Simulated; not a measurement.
The erbium ion Er67+, configuration 1s1 (the NIST ground configuration).

Method: Dirac Kohn-Sham, PBE, spin-unpolarised, spherical densities, finite nucleus; Fermi nuclear charge, rms radius 5.2516 fm; computed with a radial shooting solver on a logarithmic mesh with Libxc functionals.

Energy parts (hartree):
part                      energy
total                 -2470.4087
kinetic                2843.1096
electron-nucleus      -5317.6416
Hartree                  23.5085
exchange-correlation    -19.3852

Orbitals (lengths in bohr, moments of r in powers of bohr; <r^-3> diverges for s and p1/2):
| orbital | occ. | eigenvalue (hartree) | <r^2> | <r^-3> | small-component weight |
|---|---|---|---|---|---|
| 1s1/2 | 1 | -2451.922 | 0.0005549 | - | 6.57e-02 |

The highest occupied level is 1s1/2 at -66720 eV. Summed over all electrons, <r^2> = 0.0005549 bohr^2, which gives a Langevin (diamagnetic) susceptibility term of -0.000439 x 10^-6 cm^3/mol. The electron density at the nucleus is 3.755e+05 e/bohr^3.

Cost: the calculation behind this needed 0.02 s of wall time on one thread (processor not recorded).
